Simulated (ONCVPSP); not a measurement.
**How hard is this scandium (Sc) ONCV potential?**

- Element: scandium (Sc)
- Generator: ONCVPSP 4.0.1
- Type: optimised norm-conserving Vanderbilt (ONCV)
- Functional: LDA (Perdew-Zunger)
- Relativity: scalar-relativistic
- Frozen core: [Ne]
- Valence charge: 11
- Reference configuration: 3s2 3p6 3d1 4s2
- Partial waves: 3s+4s: rc 2.15 bohr, ncon 4, nbas 8, qcut 5.6 1/bohr, 2 projectors; 3p: rc 1.10 bohr, ncon 3, nbas 8, qcut 9 1/bohr, 2 projectors, debl 2.8 Ha; 3d: rc 1.50 bohr, ncon 4, nbas 8, qcut 12.1 1/bohr, 2 projectors, debl 1.9 Ha
- Local potential: polynomial inside 0.85 bohr (lpopt 5, dvloc0 0 Ha)
- Core correction: Teter function, fcfact 4.25, rcfact 1.5

**Question.** For each optimised wave give the share of its norm inside rc, the residual kinetic energy above qcut (Ha) and the cutoffs (Ha) for errors of 10, 1, 0.1 and 0.01 mHa per electron.

**Answer.**

```
         wave  norm inside rc  residual KE  10 mHa  1 mHa  0.1 mHa  0.01 mHa
           3s           0.984      2.0e-07     5.1    6.8      8.3       9.6
           4s           0.101      2.3e-06     3.6    5.3      8.3      13.6
           3p           0.496      3.1e-05    12.4   24.7     35.7      93.4
p projector 2           0.058      1.4e-05    11.6   16.0     32.8      42.8
           3d           0.469      3.7e-08    33.7   43.6     51.7      58.3
d projector 2           0.097      4.0e-08    35.0   45.8     54.5      61.4
```

The occupied waves need 44 Ha and 52 Ha for 1 and 0.1 mHa.

Timing: the ONCVPSP run behind this needed 4.3 s of wall time on one thread (processor not recorded).
